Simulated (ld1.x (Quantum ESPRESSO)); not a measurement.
**Si: PAW pseudisation with PBE, scalar-relativistic reference atom.**

```json
{
  "Element": "Si (Z = 14)",
  "Generator": "ld1.x (Quantum ESPRESSO) 7.5",
  "Type": "PAW",
  "Functional": "PBE",
  "Relativity": "scalar-relativistic",
  "Frozen core": "[Ne]",
  "Valence charge": "4",
  "Reference configuration": "3s2 3p0 (charge +2)",
  "Partial waves": "3s (bound): rcut 1.20, rcutus 1.45 bohr; 3s channel at -1.75 Ry: rcut 1.20, rcutus 1.45 bohr; 3p (bound, empty): rcut 1.65, rcutus 2.96 bohr; 3p channel at 0.05 Ry: rcut 1.65, rcutus 2.96 bohr",
  "Local potential": "all-electron potential smoothed inside 1.55 bohr (lloc = -1)",
  "Core correction": "a·sin(br)/r model core, default radius (core density twice the valence density)",
  "Augmentation charge": "PSQ, inside the norm-conserving radii"
}
```

All-electron outer shells of the reference configuration (PBE, scalar-relativistic, ld1.x):

```json
{"shell": "3s", "level (eV)": "-28.54", "outermost node (bohr)": "0.71", "outermost maximum (bohr)": "1.69"}
{"shell": "3p", "level (eV)": "-20.50", "outermost node (bohr)": "0.71", "outermost maximum (bohr)": "1.91"}
```

What the tests gave:

- Cutoffs needed: 21 Ry and 21 Ry (the cutoffs (Ry, on a coarse ladder) from which the occupation-weighted sum of valence levels, in a spherical-Bessel basis at the reference potential, stays within 10 and 1 mRy of its value at 400 Ry)
- Ghost test: ghost state, extra bound levels that the all-electron valence spectrum of the same l lacks: s at -45.5 eV; a true bound ghost makes a file unfit for plane-wave use (spherical-Bessel basis up to 400 Ry, 20 bohr box)
- Largest excitation error: -21 meV (all-electron minus pseudo) for 3s1 3p0, out of 7 test configurations
- Lowest eigenvalue of the overlap operator: 0.00 (p channel)
- Density cutoff estimated by the generator: 136 Ry

Generation and tests took about 1.4 s on one core of a shared server CPU.
